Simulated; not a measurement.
Basis sets compared for trans-RuMe2(dmpm)2 (C₁₂H₃₄P₄Ru). The state is a singlet with charge 0. Geometry PBE-D4/def2-SVP. The program on 4 threads of AMD EPYC 7R13 on a shared host and a share (37 GiB) of an NVIDIA H100 80GB HBM3; times are rough, and most runs start from earlier orbitals.

Cartesian coordinates in Å:
```
C 0.885 1.756 -0.916
C -0.976 -1.754 1.087
C -3.143 -1.044 -1.661
C -1.465 0.627 -3.258
C -2.533 1.644 -0.667
C -2.878 0.871 2.144
C -1.183 3.100 1.545
C 1.932 -1.378 2.809
C 2.612 1.332 2.234
C 2.969 -0.749 0.137
C 1.668 -3.188 -0.818
C 2.165 -1.125 -2.713
P -1.736 0.150 -1.488
P -1.579 1.397 0.935
P 1.779 -0.127 1.452
P 1.572 -1.343 -0.970
Ru -0.040 -0.055 0.040
H 1.432 2.400 -0.189
H 0.154 2.448 -1.398
H 1.624 1.536 -1.721
H -1.026 -1.590 2.189
H -0.446 -2.724 0.953
H -2.024 -1.961 0.772
H -2.772 -1.974 -2.136
H -3.518 -1.309 -0.654
H -3.970 -0.624 -2.268
H -0.693 1.419 -3.297
H -1.083 -0.257 -3.807
H -2.395 0.981 -3.747
H -3.643 1.668 -0.607
H -2.181 2.572 -1.164
H -3.297 -0.100 1.819
H -3.690 1.621 2.238
H -2.406 0.715 3.135
H -0.685 3.018 2.533
H -2.088 3.733 1.647
H -0.472 3.571 0.839
H 1.276 -1.078 3.650
H 1.570 -2.357 2.441
H 2.975 -1.473 3.172
H 2.681 2.149 1.490
H 1.990 1.686 3.081
H 3.625 1.082 2.609
H 3.759 -1.474 0.433
H 3.444 0.133 -0.343
H 1.490 -3.479 0.235
H 2.652 -3.578 -1.149
H 0.866 -3.646 -1.431
H 1.415 -1.567 -3.399
H 3.145 -1.614 -2.885
H 2.243 -0.043 -2.935
```

In the def2 sets Ru takes a core potential; there is no spin–orbit coupling. Single mean-field runs in def2-SVP, def2-TZVP are fitted with def2-universal-jkfit. Another isomer (singlet) lies 2.00 eV lower at PBE0-D4/def2-TZVP; other spin states weren't run for this one.

Binding counts from free atoms (C triplet, P quartet, Ru quintet, H doublet) in the same basis, without a counterpoise term.

```json
{"level": "PBE-D4/def2-SVP", "functions": "441", "energy (Eh)": "-1936.1565", "HOMO (eV)": "-3.22", "LUMO (eV)": "0.16", "binding per atom (eV)": "3.97", "wall time": "7 s"}
{"level": "PBE0-D4/def2-SVP", "functions": "441", "energy (Eh)": "-1936.3304", "HOMO (eV)": "-4.49", "LUMO (eV)": "1.08", "binding per atom (eV)": "3.91", "wall time": "7.5 s"}
```

**Question.** Estimate the rows for PBE-D4/def2-TZVP (with forces), PBE0-D4/def2-TZVP.

**Answer.** 
```tsv
level	functions	energy (Eh)	HOMO (eV)	LUMO (eV)	binding per atom (eV)	wall time
PBE-D4/def2-TZVP (with forces)	764	-1937.1971	-3.47	-0.19	3.96	7 s
PBE0-D4/def2-TZVP	764	-1937.3490	-4.69	0.59	3.90	8 s
```
